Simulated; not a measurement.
Results of a calculation; reference values are marked as such.
Isoelectronic series with 16 electrons, all held in the configuration [Ne] 3s2 3p4, which need not be the ground one along the series. Code: a radial shooting solver on a logarithmic mesh with Libxc functionals. Model: scalar-relativistic Kohn-Sham, SCAN, spin-polarised, spherical densities, finite nucleus; open shells are filled with parallel spins first (spin-orbit coupling, left out, can overturn this in heavy ions); meta-GGA in the generalised Kohn-Sham scheme; Fermi nuclear charge, rms radius of each element as measured or else 0.836 A^(1/3) + 0.57 fm. Total energies (hartree) and orbital eigenvalues (hartree):

S: E (hartree) -399.27744; 3p down -0.21581; 3p up -0.29898; 3s down -0.60738; 3s up -0.69922
Sc5+: E (hartree) -756.63346; 3p down -3.71638; 3p up -3.88760; 3s down -4.58846; 3s up -4.76469
Fe10+: E (hartree) -1234.03947; 3p down -10.15289; 3p up -10.40589; 3s down -11.53583; 3s up -11.79111
Ga15+: E (hartree) -1833.03731; 3p down -19.44197; 3p up -19.77565; 3s down -21.38913; 3s up -21.72200
Kr20+: E (hartree) -2555.83438; 3p down -31.58580; 3p up -31.99982; 3s down -34.17993; 3s up -34.59035
Nb25+: E (hartree) -3405.20391; 3p down -46.60678; 3p up -47.10122; 3s down -49.96844; 3s up -50.45696
Pd30+: E (hartree) -4384.50778; 3p down -64.53832; 3p up -65.11343; 3s down -68.83549; 3s up -69.40307
Sb35+: E (hartree) -5497.76581; 3p down -85.42224; 3p up -86.07842; 3s down -90.88219; 3s up -91.53004
Ba40+: E (hartree) -6749.7309; 3p down -109.3081; 3p up -110.0458; 3s down -116.2316; 3s up -116.9612
Pm45+: E (hartree) -8146.0200; 3p down -136.2530; 3p up -137.0729; 3s down -145.0321; 3s up -145.8451
Dy50+: E (hartree) -9693.1926; 3p down -166.3218; 3p up -167.2248; 3s down -177.4609; 3s up -178.3592
Lu55+: E (hartree) -11399.1040; 3p down -199.5875; 3p up -200.5744; 3s down -213.7325; 3s up -214.7180
Os60+: E (hartree) -13273.0557; 3p down -236.1314; 3p up -237.2032; 3s down -254.1048; 3s up -255.1797
Tl65+: E (hartree) -15326.0262; 3p down -276.0438; 3p up -277.2020; 3s down -298.8883; 3s up -300.0548
Rn70+: E (hartree) -17570.8939; 3p down -319.4248; 3p up -320.6708; 3s down -348.4563; 3s up -349.7164
Pa75+: E (hartree) -20024.4802; 3p down -366.3839; 3p up -367.7199; 3s down -403.2883; 3s up -404.6440
Cm80+: E (hartree) -22705.5469; 3p down -417.0428; 3p up -418.4710; 3s down -463.9479; 3s up -465.4008
Md85+: E (hartree) -25638.9469; 3p down -471.5338; 3p up -473.0572; 3s down -531.1715; 3s up -532.7226
Sg90+: E (hartree) -28855.0842; 3p down -530.0025; 3p up -531.6251; 3s down -605.8799; 3s up -607.5291
Rg95+: E (hartree) -32392.4460; 3p down -592.6084; 3p up -594.3350; 3s down -689.2513; 3s up -690.9965
Lv100+: E (hartree) -36301.5746; 3p down -659.5256; 3p up -661.3626; 3s down -782.8312; 3s up -784.6683

Cost: 21 timed runs behind this took 0.11 to 0.22 s of wall time each (median 0.13 s), on one thread (processor not recorded).
